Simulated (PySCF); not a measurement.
Level of theory: TPSSh-D3(BJ)/def2-TZVP // PBE0-D3(BJ)/def2-TZVP run with PySCF.

```python
import json, numpy as np
from pyscf import gto, dft
from fastk import lowrank_exchange
atoms = """
C     -0.696064    -0.060214    -0.042664
B      0.851749     0.073123     0.015447
F      1.634012    -0.961551     0.276213
F      1.467638     1.229642    -0.166033
H     -1.005610    -1.037899    -0.414885
H     -1.156368     0.725536    -0.642123
H     -1.095358     0.031365     0.974044
"""
def scf(charge, spin, dm0=None):
    mol = gto.M(atom=atoms, basis='def2-tzvp', ecp={}, charge=charge, spin=spin, verbose=4, max_memory=5040)
    mf = dft.KS(mol, xc='tpssh').density_fit(auxbasis="def2-universal-jkfit")
    mf.disp = 'd3bj'
    mf.grids.level = 3
    mf.conv_tol = 1e-8
    mf.max_cycle = 60
    mf.kernel(dm0)
    if not mf.converged:
        mf = mf.newton().run(mf.mo_coeff, mf.mo_occ).undo_soscf()
    return mf
mf = scf(0, 0)
lowrank_exchange(mf)  # same exchange matrices as the stock routine, built faster for response steps
e, occ = np.ravel(mf.mo_energy), np.ravel(mf.mo_occ)
ev = 27.211386245988
occupied, empty = np.sort(e[occ > 0]) * ev, np.sort(e[occ == 0]) * ev
print("highest occupied levels (eV):", np.round(occupied[-6:], 3))
print("lowest empty levels (eV):", np.round(empty[:6], 3))
res = dict(converged=bool(mf.converged), energy=mf.e_tot, dispersion=float(mf.get_dispersion()) if mf.do_disp() else 0.0, nlc=bool(mf.do_nlc()), nao=mf.mol.nao, cycles=mf.cycles,
           occupied=occupied[-8:].tolist(), empty=empty[:8].tolist(), dipole=mf.dip_moment().tolist(), s2=float(mf.spin_square()[0]),
           mulliken=mf.mulliken_pop(verbose=3)[1].tolist(), meta_lowdin=mf.mulliken_meta(verbose=3)[1].tolist())
mf.grids = dft.gen_grid.Grids(mf.mol).set(level=2).build()  # coarser grid for the response steps
for singlet, n in ((True, 6), (False, 3)):
    td = mf.TDA(); td.singlet = singlet; td.nstates = n; td.conv_tol = 1e-4; td.kernel(); td.analyze(verbose=3)
    res["singlets" if singlet else "triplets"] = dict(e=(td.e * ev).tolist(), converged=np.ravel(td.converged).tolist(), f=td.oscillator_strength().tolist() if singlet else None)
dm = mf.make_rdm1()
res["vertical"] = []
for charge, spin in [(1, 1)]:
    ion = scf(charge, spin, np.array([dm / 2, dm / 2]) if dm.ndim == 2 else dm.sum(0))
    res["vertical"].append(dict(charge=charge, spin=spin, energy=ion.e_tot, converged=bool(ion.converged), s2=float(ion.spin_square()[0]), homo=float(np.ravel(ion.mo_energy)[np.ravel(ion.mo_occ) > 0].max() * ev)))
json.dump(res, open("result.json", "w"))
```

Output (fastk is a local helper that only speeds up exchange builds; the second block of atomic charges is the meta-Löwdin one):

```
nuclear repulsion = 110.719370555233
number of shells = 56
number of NR pGTOs = 208
number of NR cGTOs = 142
basis = def2-tzvp
ecp = {}

******** <class 'pyscf.df.df_jk.DFRKS'> ********
method = DFRKS
initial guess = minao
damping factor = 0
level_shift factor = 0
DIIS = <class 'pyscf.scf.diis.CDIIS'>
diis_start_cycle = 1
diis_space = 8
diis_damp = 0
SCF conv_tol = 1e-08
SCF conv_tol_grad = None
SCF max_cycles = 60
direct_scf = False
XC library pyscf.dft.libxc version 7.1.2
    S. Lehtola, C. Steigemann, M. J. T. Oliveira, and M. A. L. Marques,  SoftwareX 7, 1–5 (2018)
XC functionals = tpssh
    V. N. Staroverov, G. E. Scuseria, J. Tao, and J. P. Perdew,  J. Chem. Phys. 119, 12129 (2003)
radial grids:
    Treutler-Ahlrichs [JCP 102, 346 (1995); DOI:10.1063/1.469408] (M4) radial grids

becke partition: Becke, JCP 88, 2547 (1988); DOI:10.1063/1.454033
grids dens level: 3
symmetrized grids: False
small_rho_cutoff = 0
Initial guess from minao.
tot grids = 86112
******** <class 'pyscf.df.df.DF'> ********
auxbasis = def2-universal-jkfit
Calc dispersion correction with DFTD3.
Parameters: xc=tpssh, version=d3bj, atm=False
init E= -264.904151552175
  HOMO = -0.412651126372541  LUMO = -0.0499912645419052  gap/eV = 9.86848
cycle= 1 E= -264.615802211417  delta_E= 0.288  |g|= 0.709  |ddm|= 1.93
  HOMO = -0.267236244183898  LUMO = 0.0217635783040645  gap/eV = 7.86409
cycle= 2 E= -264.516167242997  delta_E= 0.0996  |g|=  1.1  |ddm|= 0.851
  HOMO = -0.334388594672447  LUMO = 0.000222029841469866  gap/eV = 9.10522
cycle= 3 E= -264.696953259106  delta_E= -0.181  |g|= 0.0943  |ddm|= 0.512
  HOMO = -0.346837827436417  LUMO = -0.00412641957614724  gap/eV = 9.32565
cycle= 4 E= -264.698833411326  delta_E= -0.00188  |g|= 0.0215  |ddm|= 0.0638
  HOMO = -0.344755320465485  LUMO = -0.0034999555546581  gap/eV = 9.28603
cycle= 5 E= -264.698935412519  delta_E= -0.000102  |g|= 0.00164  |ddm|= 0.0122
  HOMO = -0.344572014001237  LUMO = -0.0032002384133726  gap/eV = 9.28920
cycle= 6 E= -264.69893601615  delta_E= -6.04e-07  |g|= 0.000571  |ddm|= 0.00156
  HOMO = -0.344665300142971  LUMO = -0.00330620411212038  gap/eV = 9.28885
cycle= 7 E= -264.698936096189  delta_E= -8e-08  |g|= 0.000126  |ddm|= 0.000527
  HOMO = -0.344662371289392  LUMO = -0.00329999688958064  gap/eV = 9.28894
cycle= 8 E= -264.698936097442  delta_E= -1.25e-09  |g|= 8.45e-05  |ddm|= 8.47e-05
  HOMO = -0.344661382268651  LUMO = -0.00329816858225396  gap/eV = 9.28897
Extra cycle  E= -264.698936095185  delta_E= 2.26e-09  |g|= 0.000152  |ddm|= 9.37e-05
converged SCF energy = -264.698936095185
highest occupied levels (eV): [-12.65  -11.192 -11.117 -10.768 -10.328  -9.379]
lowest empty levels (eV): [-0.09   0.518  2.281  2.535  2.714  2.995]
Calc dispersion correction with DFTD3.
Parameters: xc=tpssh, version=d3bj, atm=False
Dipole moment(X, Y, Z, Debye): -1.59644, -0.13851, -0.02667
 ** Mulliken atomic charges  **
charge of    0C =     -0.44794
charge of    1B =      0.52379
charge of    2F =     -0.25183
charge of    3F =     -0.25073
charge of    4H =      0.14225
charge of    5H =      0.14112
charge of    6H =      0.14333
 ** Mulliken atomic charges  **
charge of    0C =     -0.48997
charge of    1B =      0.65576
charge of    2F =     -0.29033
charge of    3F =     -0.28974
charge of    4H =      0.13567
charge of    5H =      0.13400
charge of    6H =      0.14461
tot grids = 61744

******** <class 'pyscf.tdscf.rks.TDA'> for <class 'pyscf.df.df_jk.DFRKS'> ********
nstates = 6 singlet
deg_eia_thresh = 1.000e-03
wfnsym = None
conv_tol = 0.0001
eigh lindep = 1e-12
eigh level_shift = 0
eigh max_cycle = 100

Excitation energies (eV)
[ 8.71172387  9.40878512  9.48060399 10.29061842 10.33270545 10.51353751]

** Singlet excitation energies and oscillator strengths **
Excited State   1:      8.71172 eV    142.32 nm  f=0.0277
Excited State   2:      9.40879 eV    131.77 nm  f=0.0873
Excited State   3:      9.48060 eV    130.78 nm  f=0.0015
Excited State   4:     10.29062 eV    120.48 nm  f=0.0014
Excited State   5:     10.33271 eV    119.99 nm  f=0.0124
Excited State   6:     10.51354 eV    117.93 nm  f=0.1707

******** <class 'pyscf.tdscf.rks.TDA'> for <class 'pyscf.df.df_jk.DFRKS'> ********
nstates = 3 triplet
deg_eia_thresh = 1.000e-03
wfnsym = None
conv_tol = 0.0001
eigh lindep = 1e-12
eigh level_shift = 0
eigh max_cycle = 100

Excitation energies (eV)
[7.81170439 9.11072092 9.23333431]

** Triplet excitation energies and oscillator strengths **
Excited State   1:      7.81170 eV    158.72 nm  f=0.0000
Excited State   2:      9.11072 eV    136.09 nm  f=0.0000
Excited State   3:      9.23333 eV    134.28 nm  f=0.0000

nuclear repulsion = 110.719370555233
number of shells = 56
number of NR pGTOs = 208
number of NR cGTOs = 142
basis = def2-tzvp
ecp = {}

******** <class 'pyscf.df.df_jk.DFUKS'> ********
method = DFUKS
initial guess = minao
damping factor = 0
level_shift factor = 0
DIIS = <class 'pyscf.scf.diis.CDIIS'>
diis_start_cycle = 1
diis_space = 8
diis_damp = 0
SCF conv_tol = 1e-08
SCF conv_tol_grad = None
SCF max_cycles = 60
direct_scf = False
number electrons alpha = 16  beta = 15
XC library pyscf.dft.libxc version 7.1.2
    S. Lehtola, C. Steigemann, M. J. T. Oliveira, and M. A. L. Marques,  SoftwareX 7, 1–5 (2018)
XC functionals = tpssh
    V. N. Staroverov, G. E. Scuseria, J. Tao, and J. P. Perdew,  J. Chem. Phys. 119, 12129 (2003)
radial grids:
    Treutler-Ahlrichs [JCP 102, 346 (1995); DOI:10.1063/1.469408] (M4) radial grids

becke partition: Becke, JCP 88, 2547 (1988); DOI:10.1063/1.454033
grids dens level: 3
symmetrized grids: False
small_rho_cutoff = 0
tot grids = 86112
******** <class 'pyscf.df.df.DF'> ********
auxbasis = def2-universal-jkfit
Calc dispersion correction with DFTD3.
Parameters: xc=tpssh, version=d3bj, atm=False
init E= -264.698936095185
  alpha nocc = 16  HOMO = -0.344662305895902  LUMO = -0.00329993640035997
  beta  nocc = 15  HOMO = -0.379534371415646  LUMO = -0.344662305895909

WARN: HOMO -0.344662305895902 >= LUMO -0.344662305895909

cycle= 1 E= -264.188345545445  delta_E= 0.511  |g|= 0.287  |ddm|= 0.471
  alpha nocc = 16  HOMO = -0.728626020795051  LUMO = -0.340862297534542
  beta  nocc = 15  HOMO = -0.710031641890136  LUMO = -0.670815150714564
  HOMO = -0.71003164189  LUMO = -0.670815150715  gap/eV = 1.06714
cycle= 2 E= -264.189607023141  delta_E= -0.00126  |g|= 0.303  |ddm|= 0.414
  alpha nocc = 16  HOMO = -0.678036184252083  LUMO = -0.287459565563275
  beta  nocc = 15  HOMO = -0.662626078770642  LUMO = -0.593891694662073
  HOMO = -0.662626078771  LUMO = -0.593891694662  gap/eV = 1.87036
cycle= 3 E= -264.229710610225  delta_E= -0.0401  |g|= 0.12  |ddm|= 0.204
  alpha nocc = 16  HOMO = -0.673208007290296  LUMO = -0.281961102878473
  beta  nocc = 15  HOMO = -0.651446636789434  LUMO = -0.589344517065747
  HOMO = -0.651446636789  LUMO = -0.589344517066  gap/eV = 1.68988
cycle= 4 E= -264.234304881787  delta_E= -0.00459  |g|= 0.0344  |ddm|= 0.0687
  alpha nocc = 16  HOMO = -0.671650791969009  LUMO = -0.27638601360249
  beta  nocc = 15  HOMO = -0.649911677070158  LUMO = -0.58336836581077
  HOMO = -0.64991167707  LUMO = -0.583368365811  gap/eV = 1.81074
cycle= 5 E= -264.234727912641  delta_E= -0.000423  |g|= 0.0112  |ddm|= 0.0225
  alpha nocc = 16  HOMO = -0.671185486344117  LUMO = -0.277456219918083
  beta  nocc = 15  HOMO = -0.64969758034475  LUMO = -0.582838256747308
  HOMO = -0.649697580345  LUMO = -0.582838256747  gap/eV = 1.81933
cycle= 6 E= -264.234740052625  delta_E= -1.21e-05  |g|= 0.01  |ddm|= 0.0102
  alpha nocc = 16  HOMO = -0.671215705025724  LUMO = -0.277755838331988
  beta  nocc = 15  HOMO = -0.649618304611185  LUMO = -0.582781442540352
  HOMO = -0.649618304611  LUMO = -0.58278144254  gap/eV = 1.81872
cycle= 7 E= -264.234773109605  delta_E= -3.31e-05  |g|= 0.00268  |ddm|= 0.00647
  alpha nocc = 16  HOMO = -0.671319713583839  LUMO = -0.277755877298119
  beta  nocc = 15  HOMO = -0.649687934440703  LUMO = -0.582809423061267
  HOMO = -0.649687934441  LUMO = -0.582809423061  gap/eV = 1.81986
cycle= 8 E= -264.234776149363  delta_E= -3.04e-06  |g|= 0.000412  |ddm|= 0.00179
  alpha nocc = 16  HOMO = -0.671349167871942  LUMO = -0.277850553493039
  beta  nocc = 15  HOMO = -0.649761053899958  LUMO = -0.582824584526747
  HOMO = -0.6497610539  LUMO = -0.582824584527  gap/eV = 1.82143
cycle= 9 E= -264.234776274511  delta_E= -1.25e-07  |g|= 0.00014  |ddm|= 0.000458
  alpha nocc = 16  HOMO = -0.671336815084392  LUMO = -0.277851453396487
  beta  nocc = 15  HOMO = -0.649757908910786  LUMO = -0.582816310070502
  HOMO = -0.649757908911  LUMO = -0.582816310071  gap/eV = 1.82157
cycle= 10 E= -264.23477628706  delta_E= -1.25e-08  |g|= 3.93e-05  |ddm|= 0.000118
  alpha nocc = 16  HOMO = -0.671333226111835  LUMO = -0.277856526630913
  beta  nocc = 15  HOMO = -0.649758487067075  LUMO = -0.582817596752513
  HOMO = -0.649758487067  LUMO = -0.582817596753  gap/eV = 1.82155
cycle= 11 E= -264.234776288181  delta_E= -1.12e-09  |g|= 1.28e-05  |ddm|= 4.16e-05
  alpha nocc = 16  HOMO = -0.671335847175758  LUMO = -0.277858986173282
  beta  nocc = 15  HOMO = -0.649761774605793  LUMO = -0.582821109835685
  HOMO = -0.649761774606  LUMO = -0.582821109836  gap/eV = 1.82155
Extra cycle  E= -264.23477628819  delta_E= -8.58e-12  |g|= 1.65e-05  |ddm|= 1.49e-05
converged SCF energy = -264.23477628819  <S^2> = 0.75342692  2S+1 = 2.003424
```

Cost: very roughly 5 core-minutes.
